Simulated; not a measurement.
Results of a calculation; reference values are marked as such.
Species: No I. Configuration: [Rn] 5f14 7s2 (the NIST ground configuration).

Level of theory: scalar-relativistic Kohn-Sham, PBE, spin-polarised, spherical densities, finite nucleus; Fermi nuclear charge, rms radius 5.9 fm (estimated from 0.836 A^(1/3) + 0.57 fm) (a radial shooting solver on a logarithmic mesh with Libxc functionals).

Energy parts (eV):
part                       energy
total                  -994349.05
kinetic                1228765.15
electron-nucleus      -2572473.71
Hartree                 364912.85
exchange-correlation    -15553.34

Orbitals (lengths in bohr, moments of r in powers of bohr; r(90%) holds 90 % of the orbital's charge):
orbital  occ.  eigenvalue (eV)      <r^2>      <r>       <r^4>  r(90%)
1s          2        -149938.0  0.0001927  0.01161   1.106e-07  0.0218
2s          2        -29212.54   0.002838  0.04870  0.00001432  0.0765
2p          6        -23256.10   0.002706  0.04691  0.00001473  0.0770
3s          2        -7607.097    0.01824   0.1261   0.0005037   0.186
3p          6        -5991.164    0.02052   0.1329   0.0006587   0.199
3d         10        -4807.525    0.01727   0.1216   0.0005177   0.188
4s          2        -2046.092    0.08242   0.2703    0.009679   0.386
4p          6        -1520.626    0.09938   0.2959     0.01430   0.426
4d         10        -1069.465     0.1073   0.3056     0.01750   0.450
4f         14        -619.1130     0.1005   0.2945     0.01737   0.451
5s          2        -471.9116     0.3328   0.5456      0.1543   0.768
5p          6        -302.4368     0.4331   0.6212      0.2664   0.882
5d         10        -146.5807     0.5823   0.7160      0.5095    1.04
6s          2         -63.6491      1.629    1.206       3.856    1.72
6p          6         -25.6416      2.778    1.565       12.07    2.29
5f         14          -5.8256      1.408    1.059       5.076    1.71
7s          2          -4.1150      16.29    3.772       435.3    5.64

The highest occupied level is 7s at -4.115 eV. For comparison, the ionisation energy in NIST's Atomic Spectra Database is 6.626 eV (measured). In exact Kohn-Sham theory the highest level is minus the ionisation energy, but local and semilocal functionals leave it too shallow, through self-interaction and a potential that decays too fast; potentials with the right tail come closer. Summed over all electrons, <r^2> = 84.89 bohr^2, which gives a Langevin (diamagnetic) susceptibility term of -67.2 x 10^-6 cm^3/mol. The density falls to 0.001 e/bohr^3 at r = 4.95 bohr. The electron density at the nucleus is 1.637e+07 e/bohr^3 (large components only).

Beside tabulated values, note that scalar-relativistic runs lack spin-orbit coupling.

The calculation behind this took 0.32 s (wall time) on one thread (processor not recorded).
